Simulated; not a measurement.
Results of a calculation; reference values are marked as such.
Problem. The astatine ion At+, configuration [Xe] 4f14 5d9 6s2 6p4 5f1 (not the ground configuration). Level of theory: Dirac Kohn-Sham, Wu-Cohen GGA, spin-unpolarised, spherical densities, point nucleus; open shells fill j = l - 1/2 first (a radial shooting solver on a logarithmic mesh with Libxc functionals).

Spin-orbit splittings of the eigenvalues, e(l+1/2) - e(l-1/2), with zeta = 2 splitting/(2l+1) and mean radii in bohr:

| shell | occ. | splitting (eV) | zeta (eV) | <r> j=l-1/2 | <r> j=l+1/2 |
|---|---|---|---|---|---|
| 2p | 6 | 2601 | 1734 | 0.05196 | 0.06126 |
| 3p | 6 | 586.3 | 390.9 | 0.1559 | 0.1728 |
| 3d | 10 | 123.3 | 49.30 | 0.1498 | 0.1548 |
| 4p | 6 | 146.5 | 97.67 | 0.3632 | 0.3983 |
| 4d | 10 | 27.31 | 10.92 | 0.4000 | 0.4110 |
| 4f | 14 | 6.501 | 1.857 | 0.4147 | 0.4205 |
| 5p | 6 | 30.24 | 20.16 | 0.8312 | 0.9151 |
| 5d | 9 | ? | ? | 1.083 | 1.118 |
| 5f | 1 | 0.02025 | 0.005784 | 6.744 | 6.894 |
| 6p | 4 | 4.046 | 2.698 | 2.134 | 2.379 |
| 6d | 0 | 0.2652 | 0.1061 | 3.818 | 3.968 |
| 7p | 0 | 0.4551 | 0.3034 | 5.969 | 6.539 |

Estimate the 5d splitting.

Solution. 4.079 eV (zeta = 1.632 eV).

Timing: the calculation behind this took 0.37 s on one thread (processor not recorded).
